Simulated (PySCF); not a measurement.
(E)-1-chloro-3,3-difluoroprop-1-ene (C₃H₃ClF₂), SMILES C(/C(F)F)=C\Cl. Heavy atoms are numbered as in [F:1][CH:2]([F:3])/[CH:4]=[CH:5]/[Cl:6]. Hydrogens are named by the atom that carries them.

Coordinates come from a PBE-D3(BJ)/def2-SVP optimisation. Other conformers were not sampled.

The numbers are results of B3LYP/def2-TZVP (PySCF), not measurements.

Atomic charges (e), one atom of each kind:

```tsv
atom	IAO	meta-Löwdin	Löwdin
F1	-0.31	-0.30	0.13
C2 (CH)	0.46	0.47	-0.43
C4 (CH)	-0.20	-0.16	-0.20
C5 (CH)	-0.14	-0.09	-0.44
Cl6	0.00	-0.02	0.38
H on C2	0.14	0.12	0.13
H on C4	0.17	0.14	0.15
H on C5	0.18	0.15	0.14
```

Computed Mayer and Wiberg (Löwdin basis) orders of the bonds:
| bond | Mayer | Wiberg |
|---|---|---|
| F1–C2 | 1.05 | 1.69 |
| C2–F3 | 1.06 | 1.69 |
| C2–C4 | 1.00 | 1.21 |
| C4–C5 | 1.88 | 2.07 |
| C5–Cl6 | 1.11 | 1.75 |
